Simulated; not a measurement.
Reactions of CH₇GaOSi (`O[SiH2][CH2][GaH2]`).

Gas-phase electronic energies from the program, PBE0-D4/def2-TZVP geometries. CCSD(T)/CBS is the MP2 limit (def2-TZVPP, def2-QZVPP) plus CCSD(T) − MP2 in def2-TZVPP, frozen cores. This one scheme is used for every species, atoms too. DFT in def2-TZVPP. B3LYP here is the variant with VWN-RPA as its local correlation; programs differ in this. No spin–orbit coupling; open shells (•) take unrestricted orbitals. Spin–orbit coupling would lower the free atoms: a little for C, O, Si; clearly for Ga. Bonds to Br, Ga are less sure, by a few kJ/mol each and by 10 to 20 or more in all where they break to atoms, as the def2 sets lack core-valence functions. Scalar relativity is left out up to krypton. One conformer a species, not always the lowest. Close contacts that the SMILES don't draw, and that count in the energies: Ga···O 2.24 Å in `O[SiH2][CH2][GaH2]`; Ga···Cl 2.78 Å in `Cl[SiH2][CH2][GaH2]`.

| reaction | PBE-D4 (kJ/mol) | B3LYP-D4 (kJ/mol) | ωB97X-V (kJ/mol) | CCSD(T)/CBS(def2) (kJ/mol) |
| --- | --- | --- | --- | --- |
| `O[SiH2][CH2][GaH2]` + H₂ → `[SiH3][CH2][GaH2]` + H₂O | 90 | 95 | 97 | 96 |
| `O[SiH2][CH2][GaH2]` + NH₃ → `[NH2][GaH2]` + `C[SiH2]O` | -26 | -32 | -29 | -26 |
| `O[SiH2][CH2][GaH2]` + `CN[SiH2]O` → `CN([SiH2]O)[SiH2]O` + `[CH3][GaH2]` | -25 | -35 | -29 | -29 |
| `O[SiH2][CH2][GaH2]` + H₂ → `[CH3][GaH2]` + `O[SiH3]` | 25 | 18 | 20 | 25 |
| `O[SiH2][CH2][GaH2]` + CH₃OH → `CO[CH2][GaH2]` + `O[SiH3]` | 138 | 131 | 135 | 145 |
| `O[SiH2][CH2][GaH2]` + HCl → `Cl[SiH2][CH2][GaH2]` + H₂O | -5 | 4 | 5 | 1 |
| `O[SiH2][CH2][GaH2]` + HBr → `O[SiH2]CBr` + `[GaH3]` | 87 | 84 | 87 | 94 |
| `O[SiH2][CH2][GaH2]` + `O[SiH3]` → `[SiH3][O][GaH2]` + `C[SiH2]O` | -55 | -67 | -62 | -56 |
| `O[SiH2][CH2][GaH2]` → C• + Ga• + 7 H• + O• + Si• | 3586 | 3570 | 3612 | 3613 |
| `O[SiH2][CH2][GaH2]` + `CCO` → `CC[O][GaH2]` + `C[SiH2]O` | -37 | -45 | -38 | -34 |

Largest T1 diagnostic: 0.014, for `CC[O][GaH2]`.

Wall times of runs on species here (2 to 15 atoms): PBE-D4/def2-TZVPP single point (21 runs), 0.1 to 14 s each on 2 to 4 threads, plus one NVIDIA H100 GPU for one of the runs; PBE0-D4/def2-TZVP vibrational analysis (19 runs), 0.15 s to 3.2 min each on 2 to 4 threads, plus one NVIDIA H100 GPU for one of the runs. They ran on various AMD EPYC, Arm Neoverse and Intel Xeon processors (where recorded). Some hosts and some GPUs were shared with other jobs. The program was a development build.
